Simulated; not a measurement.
From F to Br: the atomisation energy (no zero-point term)

One atom is swapped for its congeners: CBr2F2 (dibromodifluoromethane) `FC(F)(Br)Br`; CBr2ClF (dibromochlorofluoromethane) `FC(Cl)(Br)Br`; CBr3F (tribromofluoromethane) `FC(Br)(Br)Br`. All are singlets with charge 0.

Shapes, held fixed at every level: PBE0-D4/def2-TZVP. Programs: an electronic-structure code. Values in eV.

```json
{"level": "HF/def2-SVP", "CBr2F2": "9.35", "CBr3F": "7.34"}
{"level": "r2SCAN-D4/def2-TZVPP", "CBr2F2": "16.16", "CBr3F": "13.90"}
{"level": "B3LYP-D4/def2-TZVPP", "CBr2F2": "15.57", "CBr3F": "13.29"}
{"level": "BHLYP-D4/def2-TZVPP", "CBr2F2": "14.36", "CBr3F": "12.23"}
{"level": "wB97M-V/def2-TZVPP", "CBr2F2": "15.81", "CBr3F": "13.46"}
{"level": "wB97X-V/def2-TZVPP", "CBr2F2": "15.86", "CBr3F": "13.54"}
{"level": "CCSD(T)/def2-TZVPP", "CBr2F2": "15.21", "CBr3F": "13.02"}
```

Question: Estimate the column for CBr2ClF from its neighbours.

Answer: The mean of the neighbours at CCSD(T)/def2-TZVPP is 14.12 eV, against 13.52 from the run: the member lies nearer Br. All rows: HF/def2-SVP 7.87; r2SCAN-D4/def2-TZVPP 14.45; B3LYP-D4/def2-TZVPP 13.84; BHLYP-D4/def2-TZVPP 12.78; wB97M-V/def2-TZVPP 14.12; wB97X-V/def2-TZVPP 14.14; CCSD(T)/def2-TZVPP 13.52 eV. At CCSD(T)/def2-TZVPP the atomisation energy falls at every step, from 15.21 to 13.02 eV. Every level shows the same order. Relativity is left out for Br unless named. Correlated rows may include outer-core shells of Br, which these sets cover unevenly. Spin-orbit coupling, which grows down the group, is left out (summed over each molecule's free atoms 0.34, 0.36, 0.48 eV).

Timing: 21 timed runs behind this (inputs of 5 atoms) needed 2.2 s to 3.2 min of wall time each (median 5.5 s), on 4 threads of Arm Neoverse V2 or Intel Xeon at 2.6 GHz (where recorded). For example: BHLYP-D4/def2-TZVPP single point (3 runs), 2.2 to 3.6 s each; CCSD(T)/def2-TZVPP single point (3 runs), 26 s to 3.2 min each. This isn't a like-for-like benchmark. Some hosts were shared, and the program was a development build.
